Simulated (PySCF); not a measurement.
**Rn⁶³⁺: ionisation energy**

Rn⁶³⁺ [Ar] 3d5 [3d3/2^4 3d5/2^1, M_J = 5/2] → Rn⁶⁴⁺ [Ar] 3d4 [3d3/2^4, M_J = 0], as a difference of total energies. Calculation: PySCF 2.14, in an even-tempered Gaussian basis (15 s from 21 bohr⁻², ratio 2.8; 13 p from 27 bohr⁻², ratio 2.8; 8 d from 27 bohr⁻², ratio 2.8; 3 f from 89 bohr⁻², ratio 3); the two-component X2C-1e Hamiltonian. Correlated levels: [Ne] frozen; the 72 highest virtual spinors dropped. "Screened" scales the spin-orbit matrix elements by Boettger's factors to mimic the two-electron term; Breit and QED terms are absent.

```
                    method  ionisation energy (eV)
           GHF (spin-free)                  7057.2
          GMP2 (spin-free)                  7057.1
 GHF (screened spin-orbit)                  6967.4
GMP2 (screened spin-orbit)                  6967.2
```

Breit and QED terms and the two-electron picture change are absent.

The spin-free rows relax to the high-spin LS determinant and lack the spin-orbit shift.

The labels give the starting determinants; with spin-orbit coupling the two ends relaxed to ⟨J²⟩ = 8.75, ⟨L²⟩ = 7.03, ⟨S²⟩ = 2.66 and ⟨J²⟩ = 0.00, ⟨L²⟩ = 2.52, ⟨S²⟩ = 2.52.

For comparison: 6964 ± 19 eV (theoretical estimate listed by NIST; NIST Atomic Spectra Database, ionization energies).
